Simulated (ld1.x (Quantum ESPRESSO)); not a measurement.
**Building the ultrasoft potential for Er (PBE, fully relativistic).**

- Element: Er (Z = 68)
- Generator: ld1.x (Quantum ESPRESSO) 7.5
- Type: ultrasoft
- Functional: PBE
- Relativity: fully relativistic
- Frozen core: [Kr] 4d10 4f11
- Valence charge: 11
- Reference configuration: 5s2 5p6 5d1 6s0 6p0 (charge +2)
- Partial waves: 5s (bound): rcut 1.55, rcutus 1.70 bohr; 6s (bound, empty): rcut 1.55, rcutus 1.70 bohr; 5p (bound): rcut 1.85, rcutus 2.10 bohr; 6p (bound, empty): rcut 1.85, rcutus 2.10 bohr; 5d (bound): rcut 2.65, rcutus 3.30 bohr; 5d channel at -0.8 Ry: rcut 2.65, rcutus 3.30 bohr
- Local potential: all-electron potential smoothed inside 1.50 bohr (lloc = -1)
- Core correction: none
- Augmentation charge: PSQ, inside the norm-conserving radii

Open shells are filled in proportion to 2j + 1 (rel_dist='average').

**Question.** Is a potential produced?

**Answer.** No. ld1.x (Quantum ESPRESSO) 7.5 stopped with "chargeps: negative rho": the spherical valence density built from the smooth waves and the augmentation charge turned negative at some radius.

Timing: the calculation behind this lasted 0.89 s of wall time on one thread (processor not recorded).
